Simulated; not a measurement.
Reactions of BFH6Si2 (`F[SiH2]B[SiH3]`).

Program: an electronic-structure code. Geometries: PBE0-D4/def2-TZVP. ΔE: electronic, gas phase. CCSD(T)/CBS is the MP2 limit (def2-TZVPP, def2-QZVPP) plus CCSD(T) − MP2 in def2-TZVPP, frozen cores. This one scheme is used for every species. DFT in def2-TZVPP. Each species was taken in one conformer, which may not be the lowest. Close contacts that the SMILES don't draw, and that count in the energies: H···Al 1.98 Å in `[CH3][AlH][SiH2]S[SiH3]`.

```csv
reaction,CCSD(T)/CBS(def2) (kJ/mol)
`F[SiH2]B[SiH3]` + `C[SiH2]O` → `C[SiH2]OB[SiH3]` + `F[SiH3]`,-151
`F[SiH2]B[SiH3]` + HCl → `[SiH3]B[SiH2]Cl` + H–F,?
`F[SiH2]B[SiH3]` + `[CH3][AlH][SiH2]S` → `[CH3][AlH][SiH2]S[SiH3]` + `B[SiH2]F`,-89
`F[SiH2]B[SiH3]` + `[SiH3]S[SiH2]S` → `[SiH3]S[SiH2]S[SiH3]` + `B[SiH2]F`,-79
`F[SiH2]B[SiH3]` → `FB[SiH3]` + `[SiH2]`,?
`F[SiH2]B[SiH3]` + `C=C(O)Cl` → `C=C(Cl)O[SiH3]` + `B[SiH2]F`,-96
`F[SiH2]B[SiH3]` + H₂O → `OB[SiH3]` + `F[SiH3]`,-150
`F[SiH2]B[SiH3]` + HCl → `[SiH3]Cl` + `B[SiH2]F`,-100
`F[SiH2]B[SiH3]` + `O[SiH3]` → `[SiH3]BO[SiH3]` + `F[SiH3]`,?
`F[SiH2]B[SiH3]` + `BC` → `BCB[SiH2]F` + SiH₄,-33
```

(1) Fill in the missing values. (Estimate.)

Largest T1 diagnostic: 0.014, for `OB[SiH3]`.

## Answers

(1) Computed: `F[SiH2]B[SiH3]` + HCl → `[SiH3]B[SiH2]Cl` + H–F: +30.1 kJ/mol; `F[SiH2]B[SiH3]` → `FB[SiH3]` + `[SiH2]`: +215.8 kJ/mol; `F[SiH2]B[SiH3]` + `O[SiH3]` → `[SiH3]BO[SiH3]` + `F[SiH3]`: -149.5 kJ/mol.

Wall times of runs on species here (2 to 14 atoms): PBE0-D4/def2-TZVPP single point (24 runs), 0.15 to 6.5 s each on 2 to 4 threads, plus one NVIDIA H100 GPU for one of the runs; PBE0-D4/def2-TZVP vibrational analysis (20 runs), 0.8 s to 5.2 min each on 2 to 4 threads. They ran on various AMD EPYC, Arm Neoverse and Intel Xeon processors (where recorded). Some hosts and some GPUs were shared with other jobs. The program was a development build.
